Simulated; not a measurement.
## Two structures, one formula

Two isomers of CH3FMgSi, closed shell, relaxed at PBE0-D4/def2-TZVP (vibrations not checked).

A:

| atom | x (Å) | y (Å) | z (Å) |
| --- | --- | --- | --- |
| C1 | -0.6019 | 1.3943 | -0.2767 |
| Si2 | 0.5528 | 0.2866 | 0.3525 |
| Mg3 | 0.2776 | -2.2019 | 0.0299 |
| F4 | 0.0764 | -3.9281 | -0.2006 |
| H5 | -0.5202 | 2.4707 | -0.1612 |
| H6 | -1.4784 | 1.0647 | -0.8248 |
| H7 | 1.6937 | 0.9138 | 1.0808 |

B:

```xyz
7
angstrom
F 1.3442 -2.1920 0.8608
C 0.6849 -1.2651 0.1479
Si 0.0672 0.2494 0.7477
Mg -1.1164 1.6996 -0.9527
H 0.5789 -1.5860 -0.8884
H 0.3473 0.4412 2.1989
H -1.9060 2.6528 -2.1143
```

Computed with an electronic-structure code (basis: def2-TZVPP); correlated methods freeze the cores. The outer core shell of Li, Na, Mg and K is correlated. The def2 sets are not built for correlating such inner shells, so the correlated values are less sure here. B3LYP uses VWN-RPA correlation.

Question: Which structure is lower at CCSD(T), and by how much? (Judge from chemistry; the value comes from the calculation.)

Answer: Computed: A, by 66.32 kcal/mol (electronic energy, against the other). By their contacts, A is CH₃FMgSi ([CH2][SiH][Mg][F]) and B is CH₃FMgSi ([F][CH][SiH][MgH]).

All methods give the same order:

```csv
method,E(B) − E(A) (kcal/mol)
PBE-D4,61.77
r2SCAN-D4,64.73
PBE0-D4,63.71
B3LYP-D4,65.03
wB97M-V,65.47
HF,66.82
MP2,70.63
CCSD,67.15
CCSD(T),66.32
```

No T1 diagnostic of these runs exceeds 0.014. The restricted Hartree–Fock reference is unstable towards an unrestricted one at one or more of these structures.

Labels in which every atom is bracketed show which atoms are joined, not bond orders.

Wall-clock times with 7 atoms in the input: PBE-D4/def2-TZVPP (2 runs), 2.2 to 2.4 s each; B3LYP-D4/def2-TZVPP (2 runs), 2.6 to 2.8 s each; PBE0-D4/def2-TZVPP (2 runs), 2.8 to 4.1 s each; r2SCAN-D4/def2-TZVPP (2 runs), 4 to 4.6 s each; wB97M-V/def2-TZVPP (2 runs), 8.5 to 11 s each; CCSD(T)/def2-TZVPP (2 runs), 77 s each. They ran on 2 threads of Arm Neoverse V1 or Intel Xeon Platinum 8259CL. This isn't a like-for-like benchmark. The hosts were shared, and the program was a development build.
